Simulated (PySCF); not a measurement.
Ranking problems on computed properties.

All species are isolated and taken at one optimised geometry, non-relativistic unless stated. Electronic properties by PySCF.

The conformers computed, where there is a choice (atom-mapped SMILES and torsion angles):
- `[CH3:1][CH:2]([CH3:3])[SiH2:4]/[C:5]([F:6])=[CH:7]/[CH:8]=[O:9]`: C1–C2–Si4–C5 67°, C2–Si4–C5–F6 -86°, C5–C7–C8–O9 180°
- `[CH2:1]=[CH:2][C:3](=[O:4])[Si@H:5]([F:6])[CH:7]([CH3:8])[CH3:9]`: C1–C2–C3–O4 4°, C2–C3–Si5–F6 -5°, C3–Si5–C7–C8 -68°
- `[CH3:1][CH2:2][C@H:3]1[CH2:4][Si@:5]([F:6])([CH:7]=[O:8])[CH2:9]1`: C1–C2–C3–C4 69°, C4–Si5–C7–O8 -47°
- `[CH3:1]/[CH:2]=[C:3]1/[SiH2:4][C@@H:5]([CH2:6][OH:7])[C@H:8]1[F:9]`: Si4–C5–C6–O7 -60°, H–O7–C6–C5 -61°
- `[CH2:1]=[C:2]([CH3:3])[Si@@H:4]([CH:5]=[O:6])[C@@H:7]([CH3:8])[F:9]`: C1–C2–Si4–C5 -116°, C2–Si4–C5–O6 -38°, C2–Si4–C7–C8 79°
- `[CH2:1]=[C:2]1[CH2:3][C@H:4]([CH2:5][Cl:6])[SiH:7]1`: C3–C4–C5–Cl6 69°
- `[CH3:1][C:2](=[S:3])[C@H:4]([CH3:5])[CH:6]=[O+:7]`: C1–C2–C4–C5 -40°, C2–C4–C6–O7 -9°

The conformers of `F[C@@H]1CCC=C[C@H]1O[SiH3]`, `C[C@@H]1C[C@]12COC[Si@@H]2F`, `C[Si@@H]1C[C@@]12COC[C@@H]2F`, `C=CCO[Si@@](N)(O)NC` and `F[C@@H]1COC[C@]12C[C@H]2[SiH3]` aren't listed.

(1) Rank by HOMO–LUMO gap, highest first (PBE0/pcSseg-1 at GFN2-xTB geometries).
A. `C=CCO[Si@@](N)(O)NC`
B. `F[C@@H]1COC[C@]12C[C@H]2[SiH3]`
C. `F[C@@H]1CCC=C[C@H]1O[SiH3]`
D. `C=CC(=O)[Si@H](F)C(C)C`
E. `C[Si@@H]1C[C@@]12COC[C@@H]2F`
F. `CC(C)[SiH2]/C(F)=C/C=O`
G. `C[C@@H]1C[C@]12COC[Si@@H]2F`

(2) Rank by HOMO energy, lowest first (PBE0/pcSseg-1 at GFN2-xTB geometries).
A. `C[C@@H]1C[C@]12COC[Si@@H]2F`
B. `C[Si@@H]1C[C@@]12COC[C@@H]2F`
C. `CC(C)[SiH2]/C(F)=C/C=O`
D. `C=CC(=O)[Si@H](F)C(C)C`
E. `[C@]12([C@H]([SiH3])C2)COC[C@H]1F`

(3) Give the two extremes of that set in hartree.

(4) Rank by dipole moment, highest first (PBE0/pcSseg-1 at GFN2-xTB geometries).
A. `C=CC(=O)[Si@H](F)C(C)C`
B. `CC[C@H]1C[Si@](F)(C=O)C1`
C. `C/C=C1/[SiH2][C@@H](CO)[C@H]1F`
D. `C=C(C)[Si@@H](C=O)[C@@H](C)F`
E. `CC(C)[SiH2]/C(F)=C/C=O`

(5) By how much do the two ends of that ranking differ?

(6) Rank by smallest rotational constant, highest first (GFN2-xTB).
A. `CC(=S)[C@H](C)C=[O+]` [radical]
B. `C=C1C[C@H](CCl)[SiH]1` [radical]
C. `CC(C)[SiH2]/C(F)=C/C=O`
D. `C/C=C1/[SiH2][C@@H](CO)[C@H]1F`

(7) Give the two extremes of that set in cm⁻¹.

## Answers

(1) B (8.39 eV), G (7.71 eV), C (7.47 eV), E (7.23 eV), A (6.96 eV), F (5.40 eV), D (4.70 eV).

(2) E (-7.59 eV), C (-7.42 eV), A (-7.16 eV), D (-6.99 eV), B (-6.79 eV).

(3) `F[C@@H]1COC[C@]12C[C@H]2[SiH3]`: -0.279 Eh; `C[Si@@H]1C[C@@]12COC[C@@H]2F`: -0.250 Eh.

(4) E (4.11 D), D (2.90 D), C (2.04 D), B (1.72 D), A (0.81 D).

(5) By 3.30 D, between `CC(C)[SiH2]/C(F)=C/C=O` and `C=CC(=O)[Si@H](F)C(C)C`.

(6) A (1.324 GHz), B (0.802 GHz), D (0.732 GHz), C (0.642 GHz).

(7) `CC(C)[SiH2]/C(F)=C/C=O`: 0.0214 cm⁻¹; `CC(=S)[C@H](C)C=[O+]` [charge +1 and doublet state]: 0.0442 cm⁻¹.

Time and hardware: 12 timed runs behind this (inputs of 15 to 21 atoms) took 48 s to 1.7 min of wall time each (median 79 s), on one thread of various Arm Neoverse processors. The hosts were shared, so the times are rough.
